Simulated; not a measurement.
Starting geometry of a relaxation: B2(CH3)4, start arrangement: two monomers face to face.

```xyz
18

B      0.0000     0.0000    -1.3400
B      0.0000     0.0000     1.3400
C      1.6000     0.0000    -1.3400
H      1.9638     0.0000    -0.3125
H      1.9638    -0.8898    -1.8537
H      1.9638     0.8898    -1.8537
C     -1.6000     0.0000    -1.3400
H     -1.9638     0.0000    -2.3675
H     -1.9638    -0.8898    -0.8263
H     -1.9638     0.8898    -0.8263
C      0.0000     1.6000     1.3400
H      0.0000     1.9638     0.3125
H     -0.8898     1.9638     1.8537
H      0.8898     1.9638     1.8537
C      0.0000    -1.6000     1.3400
H      0.0000    -1.9638     2.3675
H     -0.8898    -1.9638     0.8263
H      0.8898    -1.9638     0.8263
```
Charge 0, spin multiplicity 1.

Calculation: PBE-D3(BJ)/def2-TZVP, restricted.

After 24 energy evaluations the energy has fallen by 111.7 kcal/mol and the atoms rearrange to a network that is three-dimensional, 17 bonds (2 B with 3 neighbours, 4 C with 4 neighbours), SMILES CB(C)B(C)C. Against the start: Newly counted as bonds: B1–B2 (2.68 → 1.67 Å). The end point (D2): minimum.

Final geometry:
Distances (Å): B1–B2 1.670, B1–C3 1.579, B1–C7 1.579, B2–C11 1.579, B2–C15 1.579, C3–H4 1.100, C3–H5 1.109, C3–H6 1.102, C7–H8 1.102, C7–H9 1.100, C7–H10 1.109, C11–H12 1.100, C11–H13 1.109, C11–H14 1.102, C15–H16 1.102, C15–H17 1.100, C15–H18 1.109; angles (°): B2–B1–C3 121.0, B2–B1–C7 121.1, C3–B1–C7 117.9, B1–B2–C11 121.0, B1–B2–C15 121.1, C11–B2–C15 117.9, B1–C3–H4 115.9, B1–C3–H5 104.9, B1–C3–H6 114.0, H4–C3–H5 105.8, H4–C3–H6 109.4, H5–C3–H6 105.9, B1–C7–H8 114.0, B1–C7–H9 115.9, B1–C7–H10 104.9, H8–C7–H9 109.4, H8–C7–H10 105.9, H9–C7–H10 105.8, B2–C11–H12 115.9, B2–C11–H13 104.9, B2–C11–H14 114.0, H12–C11–H13 105.8, H12–C11–H14 109.4, H13–C11–H14 105.9, B2–C15–H16 114.0, B2–C15–H17 115.9, B2–C15–H18 104.9, H16–C15–H17 109.4, H16–C15–H18 105.9, H17–C15–H18 105.8.

Bonds are judged by distance (1.2 times the sum of covalent radii, 1.32 for bridging hydrogen, 1.5 where pieces are held stiffly; atoms across a flat four-ring of two O, N, S or halogen bridges, and doubly bridged s-block atoms, are not joined).
